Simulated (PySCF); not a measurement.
Predicted microwave data (PBE0/pcSseg-1 in PySCF (dipole) on a GFN2-xTB geometry, gas phase) for one isomer of C4H12NPSi2:

* Rotational constants: A = 3924, B = 391.7, C = 385.0 MHz
* Dipole components: |μa| = 0.25 D, |μb| = 0.51 D, |μc| = 0.31 D
* Inertial defect: -106.18 u·Å²
* κ: -1.00

Task: Which candidate fits, each taken in the one conformer that was computed?
A. `[PH2:1][SiH2:2][NH:3][C@@H:4]1[CH:5]=[CH:6][CH2:7][SiH2:8]1` with H–P1–Si2–N3 82° and 175°, P1–Si2–N3–C4 175°, Si2–N3–C4–C5 -87°
B. `[NH2:1][Si@@H:2]([PH2:3])[C@@H:4]1[CH2:5][CH:6]=[CH:7][SiH2:8]1` with H–N1–Si2–P3 178° and 40°, N1–Si2–P3–H 148° and 55°, N1–Si2–C4–C5 -61°, Si2–C4–C5–C6 -140°, C4–C5–C6–C7 9°, C6–C7–Si8–C4 -6°, Si2–C4–Si8–C7 137°
C. `[CH:1]#[C:2][CH2:3][NH:4][SiH2:5][PH:6][SiH2:7][CH3:8]` with C2–C3–N4–Si5 81°, C3–N4–Si5–P6 -174°, N4–Si5–P6–Si7 -171°, Si5–P6–Si7–C8 165°
D. `[CH2:1]=[CH:2]/[CH:3]=[CH:4]\[N:5]([SiH3:6])[SiH2:7][PH2:8]` with C1–C2–C3–C4 -176°, C3–C4–N5–Si6 -131°, C4–N5–Si7–P8 12°, N5–Si7–P8–H 162° and 70°
E. `[NH2:1][CH2:2][CH2:3][SiH2:4][C:5]#[C:6][SiH2:7][PH2:8]` with H–N1–C2–C3 -59° and 59°, N1–C2–C3–Si4 179°, C2–C3–Si4–C5 -178°, C6–Si7–P8–H -44° and 49°

Result: C. It is C#CCN[SiH2]P[SiH2]C, a near-prolate asymmetric top, point group C1. The candidates at the same level (rigid rotor, commonest isotopes):

```json
{"SMILES": "NCC[SiH2]C#C[SiH2]P", "A (MHz)": "3952", "B (MHz)": "277.6", "C (MHz)": "264.7", "μa (D)": "0.50", "μb (D)": "0.63", "μc (D)": "0.02", "Δ (u·Å²)": "-39.11", "point group": "C1", "rotor": "near-prolate asymmetric top"}
{"SMILES": "C#CCN[SiH2]P[SiH2]C", "A (MHz)": "3924", "B (MHz)": "391.7", "C (MHz)": "385.0", "μa (D)": "0.25", "μb (D)": "0.51", "μc (D)": "0.31", "Δ (u·Å²)": "-106.18", "point group": "C1", "rotor": "near-prolate asymmetric top"}
{"SMILES": "C=C/C=C\\N([SiH3])[SiH2]P", "A (MHz)": "1457", "B (MHz)": "884.7", "C (MHz)": "636.8", "μa (D)": "1.03", "μb (D)": "0.36", "μc (D)": "0.26", "Δ (u·Å²)": "-124.49", "point group": "C1", "rotor": "asymmetric top"}
{"SMILES": "N[Si@@H](P)[C@@H]1CC=C[SiH2]1", "A (MHz)": "1795", "B (MHz)": "746.5", "C (MHz)": "706.3", "μa (D)": "0.30", "μb (D)": "2.02", "μc (D)": "0.28", "Δ (u·Å²)": "-243.04", "point group": "C1", "rotor": "near-prolate asymmetric top"}
{"SMILES": "P[SiH2]N[C@@H]1C=CC[SiH2]1", "A (MHz)": "2804", "B (MHz)": "498.2", "C (MHz)": "472.0", "μa (D)": "1.24", "μb (D)": "0.00", "μc (D)": "0.28", "Δ (u·Å²)": "-123.97", "point group": "C1", "rotor": "near-prolate asymmetric top"}
```

`N[Si@@H](P)[C@@H]1CC=C[SiH2]1` has B 91 % too high; `C=C/C=C\N([SiH3])[SiH2]P` has B 126 % too high; `NCC[SiH2]C#C[SiH2]P` has C 31 % too low; `P[SiH2]N[C@@H]1C=CC[SiH2]1` has A 29 % too low. No structure here is proved a minimum.

Run times: 5 timed runs behind this (PBE0/pcSseg-1 NMR shielding; inputs of 20 atoms) needed 42 to 83 s of wall time each (median 52 s), on one thread of Arm Neoverse N1 or Arm Neoverse V1. The hosts were shared, so the times are rough.
